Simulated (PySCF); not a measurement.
The aim was a calculation of C₂H₃AlCl₂ (SMILES C=[CH][Al]([Cl])[Cl]), singlet, at a GFN2-xTB geometry (such geometries of metal compounds can be far from the true shape) with CASSCF(4,6)/6-31G in PySCF.

Input for PySCF:
```python
from pyscf import gto, scf, mcscf
import numpy

mol = gto.Mole()
mol.atom = '''
    Al   -0.043870   -0.118421    0.087747
    Cl   -0.520093   -1.142196    1.777237
    Cl    0.513936    1.832012    0.224260
    C    -0.118460   -1.000882   -1.680946
    C     0.191243   -0.340228   -2.794149
    H    -0.415124   -2.044776   -1.772067
    H     0.160752   -0.793137   -3.776714
    H     0.492646    0.697178   -2.766804
'''
mol.basis = '6-31g'
mol.charge = 0
mol.spin = 0
mol.verbose = 4
mol.build()

mf = scf.RHF(mol)
mf.kernel()
mc = mcscf.CASSCF(mf, 64, 4)
mc.fix_spin_(ss=0.0)
mc.kernel()
occ = numpy.linalg.eigvalsh(mc.fcisolver.make_rdm1(mc.ci, mc.ncas, mc.nelecas))[::-1]
ss = mc.fcisolver.spin_square(mc.ci, mc.ncas, mc.nelecas)[0]
print('natural occupations', occ.round(4), ' <S^2>', round(ss, 4))
```

The log (banner, timings and long lists left out):

```
method = RHF
initial guess = minao
damping factor = 0
level_shift factor = 0
DIIS = <class 'pyscf.scf.diis.CDIIS'>
diis_start_cycle = 1
diis_space = 8
diis_damp = 0
SCF conv_tol = 1e-09
SCF conv_tol_grad = None
SCF max_cycles = 50
direct_scf = True
direct_scf_tol = 1e-13
Set gradient conv threshold to 3.16228e-05
Initial guess from minao.
init E= -1239.02422631581
  HOMO = -0.294865990749118  LUMO = 0.0108713113314363  gap/eV = 8.31954
cycle= 1 E= -1238.32205178519  delta_E= 0.702  |g|= 0.336  |ddm|= 2.56
  HOMO = -0.435503285789806  LUMO = 0.0213548994226196  gap/eV = 12.43174
cycle= 2 E= -1238.37073787172  delta_E= -0.0487  |g|= 0.102  |ddm|= 0.856
  HOMO = -0.401728620139958  LUMO = 0.045617335980755  gap/eV = 12.17290
cycle= 3 E= -1238.37450608314  delta_E= -0.00377  |g|= 0.0282  |ddm|= 0.184
  HOMO = -0.403717117362179  LUMO = 0.0467835064176503  gap/eV = 12.25875
cycle= 4 E= -1238.37490856035  delta_E= -0.000402  |g|= 0.00704  |ddm|= 0.0649
  HOMO = -0.402379199306989  LUMO = 0.0463793666091497  gap/eV = 12.21134
cycle= 5 E= -1238.37492821969  delta_E= -1.97e-05  |g|= 0.00211  |ddm|= 0.0118
  HOMO = -0.40246859929704  LUMO = 0.0460959499674622  gap/eV = 12.20606
cycle= 6 E= -1238.37493077317  delta_E= -2.55e-06  |g|= 0.000656  |ddm|= 0.00443
  HOMO = -0.40243617958547  LUMO = 0.0461479839166703  gap/eV = 12.20660
cycle= 7 E= -1238.37493106592  delta_E= -2.93e-07  |g|= 0.000172  |ddm|= 0.00154
  HOMO = -0.402346959764612  LUMO = 0.0461671985660463  gap/eV = 12.20469
cycle= 8 E= -1238.37493109292  delta_E= -2.7e-08  |g|= 5.63e-05  |ddm|= 0.000455
  HOMO = -0.402350776200074  LUMO = 0.0461615304278837  gap/eV = 12.20464
cycle= 9 E= -1238.37493109525  delta_E= -2.34e-09  |g|= 9.31e-06  |ddm|= 0.000178
  HOMO = -0.402350260345841  LUMO = 0.0461619198242031  gap/eV = 12.20464
cycle= 10 E= -1238.37493109532  delta_E= -6.28e-11  |g|= 2.81e-06  |ddm|= 3.22e-05
  HOMO = -0.402350594512068  LUMO = 0.0461617376010495  gap/eV = 12.20464
Extra cycle  E= -1238.37493109532  delta_E= -4.09e-12  |g|= 1.17e-06  |ddm|= 6.39e-06
converged SCF energy = -1238.37493109532
Traceback (most recent call last):
  File "input.py", line 25, in <module>
  File "site-packages/pyscf/mcscf/mc1step.py", line 870, in kernel
  File "site-packages/pyscf/mcscf/casci.py", line 878, in check_sanity
AssertionError
```

Task: Diagnose this run.

Result: The active space reaches past the basis. The run stops with an error: `AssertionError`. Mend: 6 orbitals.
```diff
 mf.kernel()
-mc = mcscf.CASSCF(mf, 64, 4)
+mc = mcscf.CASSCF(mf, 6, 4)
 mc.fix_spin_(ss=0.0)
```
The mended run converges to -1238.43097 Eh.
